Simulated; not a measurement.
A set of 12 reactions (ligand exchange), with CCSD(T)/CBS values in kJ/mol:

| reaction | ΔE |
| --- | --- |
| `O[SiH2][AlH2]` + `C[SiH2]BN` → `C[SiH2]B[NH][AlH2]` + `O[SiH3]` | -82.3 |
| `C=CCB(C)F` + `BNC` → `BN(C)B(C)F` + `C=CC` | -85.6 |
| `[AlH2][BH]CCl` + `C[NH][AlH2]` → `C[N]([AlH2])[AlH2]` + `BCCl` | -108.0 |
| `C[SiH2][Al]([CH3])[OH]` + HBr → `[CH3][Al]([OH])[Br]` + `C[SiH3]` | -176.8 |
| `B[SiH](F)CC` + H₂Se → `B[SiH](F)[SeH]` + `CC` | -89.0 |
| `[SiH3]OCS[SiH3]` + `C[O][SnH]([OH])[Cl]` → `C[O][SnH]([Cl])[O][SiH3]` + `OCS[SiH3]` | -24.8 |
| `BCCCl` + `CCN[SiH3]` → `BN([SiH3])CC` + `CCCl` | -148.0 |
| `C[SiH](Cl)C#C[Si](F)(F)Cl` + `N=C=O` → `C[SiH](Cl)N=C=O` + `C#C[Si](F)(F)Cl` | -62.1 |
| `O[CH2][GaH2]` + `PP` → `P[PH][GaH2]` + CH₃OH | -86.1 |
| `CCOB(F)Cl` + `CC(C)N` → `CC(C)NB(F)Cl` + `CCO` | 12.5 |
| `[OH][GaH][SH]` + HCl → `[OH][GaH][Cl]` + H₂S | -30.9 |
| `[SiH3][AlH][Cl]` + CH₃SH → `C[S][AlH][Cl]` + SiH₄ | -107.2 |

Isolated molecules relaxed with PBE0-D4/def2-TZVP; ΔE leaves out vibrations. CCSD(T)/CBS is the MP2 limit (def2-TZVPP, def2-QZVPP) plus CCSD(T) − MP2 in def2-TZVPP, frozen cores. This one scheme is used for every species. DFT in def2-TZVPP. B3LYP here is the variant with VWN-RPA as its local correlation; programs differ in this. Elements past krypton have def2 core potentials. For Br, Ga, Se, Sn outer-core shells are correlated without core-valence functions, which leaves a few kJ/mol of doubt a bond. Scalar relativity is left out up to krypton. Each species was taken in one conformer, which may not be the lowest. Close contacts that the SMILES don't draw, and that count in the energies: Cl···B 2.18 Å in `[AlH2][BH]CCl`; Se···B 2.25 Å in `B[SiH](F)[SeH]`.

(1) Give the mean, mean absolute and largest difference (level minus CCSD(T)/CBS, kJ/mol) for: PBE-D4, r2SCAN-D4, B3LYP-D4, ωB97M-V, B2PLYP, PBE, r2SCAN, PBE0, B3LYP, HF/def2-TZVPP, SCS-MP2/def2-TZVPP, MP2/def2-QZVPP, HF/CBS(def2), CCSD/CBS(def2). (Best estimate.)

The largest T1 diagnostic in the set is 0.018, for `N=C=O` (customary mark 0.02).

CCSD(T)/CBS is a level of theory with its own doubt, and the functionals carry their triple-zeta basis error, so these figures describe this set and don't rank the functionals.

Results:

(1) The calculation gave: 
```tsv
level	mean	mean absolute	largest
PBE-D4	5.4	11.7	-28.2
r2SCAN-D4	-0.2	4.0	-16.8
B3LYP-D4	1.3	2.3	7.3
ωB97M-V	-0.1	2.8	8.8
B2PLYP	0.2	2.4	8.5
PBE	6.6	12.0	-27.8
r2SCAN	0.0	4.2	-17.4
PBE0	4.3	8.2	19.5
B3LYP	3.3	4.1	14.3
HF/def2-TZVPP	0.4	15.4	51.8
SCS-MP2/def2-TZVPP	-2.1	4.4	-9.6
MP2/def2-QZVPP	-4.7	4.9	-11.4
HF/CBS(def2)	0.2	16.0	53.2
CCSD/CBS(def2)	0.7	2.7	9.5
```

Wall-clock times of runs on species here (2 to 15 atoms): PBE-D4/def2-TZVPP single point (48 runs), 0.2 to 9.5 s each on 2 to 4 threads, plus one NVIDIA H100 GPU for 3 of the runs; B3LYP-D4/def2-TZVPP single point (48 runs), 0.25 to 15 s each on 2 to 4 threads, plus one NVIDIA H100 GPU for 3 of the runs; MP2/def2-QZVPP single point (37 runs), 4.3 to 62 s each on 2 to 4 threads, plus one NVIDIA H100 GPU for 4 of the runs; PBE0-D4/def2-TZVP vibrational analysis (42 runs), 1.5 s to 7.2 min each on 2 to 4 threads, plus one NVIDIA H100 GPU for one of the runs. They ran on various AMD EPYC, Arm Neoverse and Intel Xeon processors (where recorded). Some hosts and some GPUs were shared with other jobs. The program was a development build.
